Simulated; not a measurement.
Reactions of `N[Si](F)(F)[SiH3]`.

Gas-phase electronic energies from the program, PBE0-D4/def2-TZVP geometries. CCSD(T)/CBS is the MP2 limit (def2-TZVPP, def2-QZVPP) plus CCSD(T) − MP2 in def2-TZVPP, frozen cores. This one scheme is used for every species. Double bonds are as drawn, so ΔE can hold a change between cis and trans. DFT in def2-TZVPP. Open shells (•) are unrestricted, without spin–orbit coupling. One conformer a species, not always the lowest.

| reaction | PBE-D4 (kJ/mol) | ωB97X-V (kJ/mol) | CCSD/CBS(def2) (kJ/mol) |
| --- | --- | --- | --- |
| `N[Si](F)(F)[SiH3]` + `B/C=C/O` → `B/C=C/O[SiH3]` + `N[SiH](F)F` | -53 | -77 | -87 |
| `N[Si](F)(F)[SiH3]` → `N[SiH](F)F` + `[SiH2]` | 243 | 238 | 218 |
| `N[Si](F)(F)[SiH3]` + NH₃ → `N[Si](N)(F)F` + SiH₄ | -70 | -90 | -95 |
| `N[Si](F)(F)[SiH3]` → `N[Si](F)F`• + `[SiH3]`• | 328 | 354 | 344 |
| `N[Si](F)(F)[SiH3]` + CH₃NH₂ → `CN[Si](N)(F)F` + SiH₄ | -73 | -91 | -97 |
| `N[Si](F)(F)[SiH3]` + H₂S → `N[Si](F)([SiH3])S` + H–F | 72 | 89 | 88 |
| `N[Si](F)(F)[SiH3]` + `C[NH][AlH][OH]` → `C[NH][AlH][O][SiH3]` + `N[SiH](F)F` | -95 | -120 | -129 |
| `N[Si](F)(F)[SiH3]` + HCl → `F[Si](F)([SiH3])Cl` + NH₃ | -39 | -34 | -33 |
| `N[Si](F)(F)[SiH3]` + `S[SiH]1CO1` → `[SiH3]S[SiH]1CO1` + `N[SiH](F)F` | -58 | -67 | -74 |
| `N[Si](F)(F)[SiH3]` → `N[Si]F` + `F[SiH3]` | 158 | 162 | 151 |

Give the CCSD(T)/CBS values in the same order. (Best estimate.)

The calculation gave: -84, 224, -92, 349, -95, 84, -125, -34, -74, 152 kJ/mol.

Largest T1 diagnostic: 0.015, for `[SiH3]`•.

Wall-clock times of runs on species here (2 to 13 atoms): PBE-D4/def2-TZVPP single point (23 runs), 0.2 to 11 s each; PBE0-D4/def2-TZVP relaxation (23 runs), 0.6 s to 1.9 min each. They ran on 2 to 4 threads of various AMD EPYC, Arm Neoverse and Intel Xeon processors (where recorded). Some hosts were shared, so the times are rough. The program was a development build.
